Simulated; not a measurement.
Dispersion coefficients C6 (hartree bohr^6) between ground-configuration atoms and ions, from the Casimir-Polder integral (3/pi) of alpha_A(iw) alpha_B(iw). Calculated with a radial shooting solver on a logarithmic mesh with Libxc functionals: scalar-relativistic Kohn-Sham, LB94 model potential, spin-polarised, spherical densities, finite nucleus; open shells are filled with parallel spins first (spin-orbit coupling, left out, can overturn this in heavy ions); Fermi nuclear charge, rms radius of each element as measured or else 0.836 A^(1/3) + 0.57 fm. Response by self-consistent Sternheimer equations with the Hartree and adiabatic LDA kernel, the relativistic mass of each level held fixed and spin-orbit coupling left out. For heavy and open-shell atoms this level of theory can miss by tens of per cent.

\begin{tabular}{lrrrrrrrr}
C6 & Pr+ & Nd2+ & Pm3+ & Sm4+ & Eu5+ & Gd6+ & Tb7+ & Dy8+ \\ \hline
Pr+ & 656.7 &  &  &  &  &  &  &  \\
Nd2+ & 167.8 & 63.10 &  &  &  &  &  &  \\
Pm3+ & 120.9 & 48.98 & 38.50 &  &  &  &  &  \\
Sm4+ & 94.21 & 39.62 & 31.38 & 25.71 &  &  &  &  \\
Eu5+ & 75.75 & 32.47 & 25.83 & 21.24 & 17.59 &  &  &  \\
Gd6+ & 61.42 & 26.76 & 21.37 & 17.62 & 14.63 & 12.19 &  &  \\
Tb7+ & 50.21 & 22.17 & 17.76 & 14.69 & 12.22 & 10.20 & 8.556 &  \\
Dy8+ & 41.25 & 18.42 & 14.80 & 12.27 & 10.22 & 8.552 & 7.184 & 6.042 \\
\end{tabular}

Static polarisabilities (bohr^3): Pr+ ([Xe] 4f3 6s1) 73.32, Nd2+ ([Xe] 4f4) 10.62, Pm3+ ([Xe] 4f4) 6.524, Sm4+ ([Xe] 4f4) 4.841, Eu5+ ([Kr] 4d10 4f5 5s2 5p5) 3.809, Gd6+ ([Kr] 4d10 4f6 5s2 5p4) 3.033, Tb7+ ([Kr] 4d10 4f7 5s2 5p3) 2.442, Dy8+ ([Kr] 4d10 4f8 5s2 5p2) 1.982. The combination rule 2 Ca Cb / ((alpha_b/alpha_a) Ca + (alpha_a/alpha_b) Cb) gives 17.63 for Gd6+-Sm4+, against 17.62 from the integral.

Cost: 8 timed runs behind this took 1.2 to 1.3 s of wall time each (median 1.2 s), on one thread (processor not recorded).
